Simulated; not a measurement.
Computed with an electronic-structure code on PBE0-D4/def2-TZVP structures; ΔE is electronic, products minus reactants. CCSD(T)/CBS is the MP2 limit (def2-TZVPP, def2-QZVPP) plus CCSD(T) − MP2 in def2-TZVPP, frozen cores. This one scheme is used for every species. Functionals use def2-TZVPP. B3LYP here is the variant with VWN-RPA as its local correlation; programs differ in this. Elements past krypton have def2 core potentials. For Ga, In outer-core shells are correlated without core-valence functions, which leaves a few kJ/mol of doubt a bond. Scalar relativity is left out up to krypton. One conformer a species, not always the lowest.

`[CH3][In]([CH3])[OH]` + `C#[C][GaH2]` → `[CH3][In]([OH])[GaH2]` + `C#CC`  (formal exchange of groups at the In–C bond)

`[CH3][In]([CH3])[OH]`:

```xyz
11

C    -1.944    0.323    0.374
In    0.091   -0.237   -0.020
C     1.935    0.773   -0.409
O     0.415   -2.218   -0.026
H    -2.617   -0.489    0.096
H    -2.218    1.223   -0.178
H    -2.066    0.525    1.440
H     2.703    0.030   -0.620
H     2.236    1.365    0.457
H     1.836    1.446   -1.262
H    -0.370   -2.742    0.148
```

`C#[C][GaH2]`:

```xyz
6

C     0.499   -1.476    0.964
C     0.168   -0.501    0.328
Ga   -0.353    1.043   -0.680
H     0.790   -2.335    1.524
H    -1.805    1.094   -1.249
H     0.700    2.176   -0.886
```

`[CH3][In]([OH])[GaH2]`:

Z-matrix (Å, degrees):
```
C
In 1 2.148
H 1 1.090 2 108.3
H 1 1.091 2 110.9 3 -120.2
H 1 1.091 2 110.5 3 119.8
O 2 2.008 1 106.3 3 -2.8
Ga 2 2.622 1 136.8 3 177.3
H 6 0.959 2 115.0 1 180.0
H 7 1.577 2 121.6 1 89.7
H 7 1.577 2 121.6 1 -90.3
```

`C#CC`:

```xyz
7

C     0.169    1.389    0.966
C     0.050    0.409    0.284
C    -0.094   -0.775   -0.539
H     0.275    2.258    1.571
H     0.408   -0.644   -1.501
H     0.341   -1.648   -0.047
H    -1.148   -0.988   -0.734
```

CCSD(T)/CBS gives -2.8 kcal/mol.

(1) Another level gave -4.6 kcal/mol. Which?
A. B3LYP/def2-TZVPP
B. PBE/def2-TZVPP
C. r2SCAN-D4/def2-TZVPP
D. LC-ωPBE/def2-TZVPP

Largest T1 diagnostic among the species: 0.015.

## Answers

(1) D. LC-ωPBE -4.6, r2SCAN-D4 -5.6, PBE -8.0, B3LYP -6.9 kcal/mol.

From BLYP to BHLYP (50 % exact exchange), in def2-TZVPP and without D4, ΔE moves by +0.9 kcal/mol. Leaving LDA and LC-ωPBE aside and taking each functional with its dispersion term where it has one, the values, not all of them listed here, spread over 3.7 kcal/mol, from PBE-D4 to ωB97X-V. LDA lies −1.4 kcal/mol from PBE without D4.

CCSD(T)/CBS has its own doubt, a few kJ/mol and more with outer-core shells, so smaller differences from it don't rank the levels.

Wall-clock times of runs on species here (6 to 11 atoms): LC-wPBE/def2-TZVPP single point (3 runs), 0.75 to 4.1 s each on 2 to 4 threads; PBE0-D4/def2-TZVPP single point (4 runs), 0.75 to 5 s each on 2 to 4 threads; r2SCAN-D4/def2-TZVPP single point (4 runs), 1.4 to 6.5 s each on 2 to 4 threads; MP2/def2-QZVPP single point (3 runs), 3.8 to 10 s each on 2 to 4 threads, plus one NVIDIA H100 GPU for one of the runs; CCSD(T)/def2-TZVPP single point (4 runs), 3.7 to 42 s each on 2 to 4 threads, plus one NVIDIA H100 GPU for one of the runs; PBE0-D4/def2-TZVP vibrational analysis (4 runs), 21 to 97 s each on 2 to 4 threads, plus one NVIDIA H100 GPU for one of the runs. They ran on various AMD EPYC and Arm Neoverse processors (where recorded). Some hosts and some GPUs were shared, so the times are rough. The program was a development build.
